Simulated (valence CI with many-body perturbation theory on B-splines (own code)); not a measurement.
Results of a calculation; reference values are marked as such.
## Basis-set convergence for Fl¹⁰⁹⁺

Method: valence CI with perturbative core correlation (CI+MBPT): three valence electrons over a frozen Dirac-Fock core [He], radial functions for each j: 9 s, 9 p, 8 d, 6 f, 3 g, 1 h, with the one-electron correlation potential Σ1 (screened to all orders), the two-electron term Σ2, the three-electron term Σ3, Breit, model QED; selected single and double excitations, second order for the rest, scaled by the run's own slope (own B-spline code, finite nucleus).

No measured spectrum was set against this ion. As an estimate, large intervals hold to a few tenths of a per cent, small ones and those within an open d or f shell to about a per cent. The start configuration was taken from a lighter ion of the sequence.

The reference run has the lowest level (2s^2 2p1/2) J=1/2 and an ionisation energy of 56169.9 eV. Its largest variational space holds 8668 state functions.

Levels are named by their leading jj configuration (3d3/2^4 stands for four electrons in 3d with j = 3/2), which in mixed levels can hold well under half, so a name can repeat and another be missing. Letters in brackets count levels of one name in rising energy.

Changed runs:
A. basis 6 s, 6 p, 5 d, 3 f, 1 g
B. basis 5 s, 5 p, 4 d, 2 f

Excitation energies of the reference run in Ry, and shifts in cm⁻¹:

```tsv
Level	Reference	A	B
(2s 2p1/2^2) J=1/2	35.6	-413	-1175
(2s^2 2p3/2) J=3/2	931.2	+996	+898
(2s 2p1/2 2p3/2) J=3/2 [a]	952.0	+615	-78
(2s 2p1/2 2p3/2) J=5/2	954.3	+1945	+1808
(2s 2p1/2 2p3/2) J=3/2 [b]	966.0	+1453	+1378
(2s 2p1/2 2p3/2) J=1/2	966.6	+1489	+1162
(2p1/2^2 2p3/2) J=3/2	1001.7	+65	-878
(2s 2p3/2^2) J=5/2	1886.2	+1836	+1261
(2s 2p3/2^2) J=1/2	1901.9	+1491	+998
(2s 2p3/2^2) J=3/2	1902.1	+1829	+1551
(2p1/2 2p3/2^2) J=3/2	1924.8	+1388	+546
(2p1/2 2p3/2^2) J=5/2	1925.4	+1895	+1502
Ionisation energy (eV)	56169.9	+0.15	+0.086
```

Timing: 3 timed runs behind this needed 4.1 to 10 s of wall time each, on one thread of Arm Neoverse V1. The hosts were shared with other jobs.
